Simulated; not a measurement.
The thulium ion Tm2+, 67 electrons, occupied as [Kr] 4d10 4f13.25 5s1.75 5p6 (fractional occupations, a model configuration).

Method: scalar-relativistic Kohn-Sham, BLYP, spin-polarised, spherical densities, finite nucleus; open shells are filled with parallel spins first (spin-orbit coupling, left out, can overturn this in heavy ions); Fermi nuclear charge, rms radius 5.2256 fm; computed with a radial shooting solver on a logarithmic mesh with Libxc functionals.

Energy parts (eV):
part                      energy
total                 -369142.52
kinetic                401155.55
electron-nucleus      -906270.20
Hartree                143746.61
exchange-correlation    -7774.48

Orbitals (lengths in bohr, moments of r in powers of bohr; r(max) is where P^2 peaks; r(90%) holds 90 % of the orbital's charge):
orbital  occ.  eigenvalue (eV)   <1/r>      <r>   r(max)  r(90%)
1s up       1        -59296.21   79.07  0.02001  0.01261  0.0363
1s down     1        -59296.18   79.07  0.02001  0.01261  0.0363
2s up       1        -10016.25   18.42  0.08488  0.07189   0.131
2s down     1        -10016.23   18.42  0.08488  0.07189   0.131
2p up       3        -8847.059   16.97  0.07541  0.05854   0.123
2p down     3        -8847.034   16.97  0.07541  0.05854   0.123
3s up       1        -2261.450   6.800   0.2210   0.2033   0.324
3s down     1        -2261.107   6.801   0.2210   0.2032   0.324
3p up       3        -1907.308   6.342   0.2203   0.2002   0.329
3p down     3        -1906.965   6.343   0.2203   0.2001   0.329
3d up       5        -1469.619   6.010   0.1999   0.1632   0.311
3d down     5        -1469.353   6.010   0.1998   0.1632   0.311
4s up       1        -456.5546   2.872   0.4980   0.4643   0.716
4s down     1        -455.8369   2.872   0.4980   0.4643   0.716
4p up       3        -340.2084   2.624   0.5287   0.4856   0.770
4p down     3        -339.4996   2.624   0.5287   0.4856   0.770
4d up       5        -185.6443   2.317   0.5722   0.5012   0.861
4d down     5        -184.9365   2.316   0.5722   0.5012   0.861
4f up       7         -17.3579   1.684   0.8054   0.4965    1.42
4f down  6.25         -16.6900   1.679   0.8116   0.4967    1.43
5s up       1         -68.1131   1.078    1.229    1.091    1.78
5s down  0.75         -67.5762   1.076    1.232    1.092    1.78
5p up       3         -41.5647  0.8904    1.464    1.253    2.16
5p down     3         -41.1497  0.8868    1.469    1.256    2.17
5d up       0         -13.6499  0.5230    2.451    1.889    3.84
5d down     0         -13.5070  0.5178    2.473    1.908    3.87
6s up       0         -15.4062  0.3858    3.263    2.933    4.68
6s down     0         -15.3527  0.3849    3.271    2.942    4.69
6p up       0         -10.6973  0.3121    4.044    3.627    5.83
6p down     0         -10.6579  0.3115    4.056    3.639    5.84

The highest occupied level is 4f down at -16.690 eV. Spin moment in Bohr magnetons: 1. The spin density at the nucleus is 116.7 e/bohr^3 (1s 0.4, 2s -0.1, 3s -2.4, 4s 0.7, 5s 118.2). Summed over all electrons, <r^2> = 36.88 bohr^2, which gives a Langevin (diamagnetic) susceptibility term of -29.2 x 10^-6 cm^3/mol. The electron density at the nucleus is 1.003e+06 e/bohr^3 (large components only).

The calculation behind this needed 0.34 s of wall time on one thread (processor not recorded).
